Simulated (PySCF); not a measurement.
C2H6AlFO2 (SMILES C[O][Al]([F])[O]C), singlet, at a GFN2-xTB geometry (such geometries of metal compounds can be far from the true shape).

Here is a job for PySCF.
```python
from pyscf import gto, scf, dft

mol = gto.Mole()
mol.atom = '''
    Al    0.22841674    0.27798040    0.26759623
    F     0.96172090    1.43733807    1.17979560
    O    -0.97606900    0.60991710   -0.80692022
    C    -1.88285717    1.40977456   -1.51463594
    H    -1.77646261    2.46296550   -1.24864820
    H    -1.70138608    1.29344416   -2.58602869
    H    -2.90109723    1.08622977   -1.28501146
    O     0.79276264   -1.24695326    0.51504863
    C     0.82954362   -2.62808812    0.28939755
    H     0.09838267   -2.93042025   -0.46224617
    H     1.82877572   -2.90709774   -0.05418925
    H     0.61321418   -3.14873867    1.22561570
'''
mol.basis = 'def2-svpd'
mol.verbose = 4
mol.max_memory = 1800
mol.build()

mf = dft.RKS(mol)
mf.xc = 'b3lyp'
mf = mf.density_fit(auxbasis='def2-universal-jkfit')
mf.kernel()
```

Task: Predict the nuclear repulsion energy from DF-B3LYP/def2-SVPD run with PySCF.

Result: 297.1697 Eh

Task: What is the computed HOMO-LUMO gap (DF-B3LYP/def2-SVPD)?

Result: 7.06 eV

Task: What total energy does DF-B3LYP/def2-SVPD give?

Result: -572.4243 Eh

Task: Give the HOMO energy at the level DF-B3LYP/def2-SVPD.

Result: -7.99 eV

Task: Estimate the number of basis functions that DF-B3LYP/def2-SVPD returns for this input.

Result: 181

Task: Roughly what does it cost on one core?

Result: about 30 core-seconds (a rough figure).
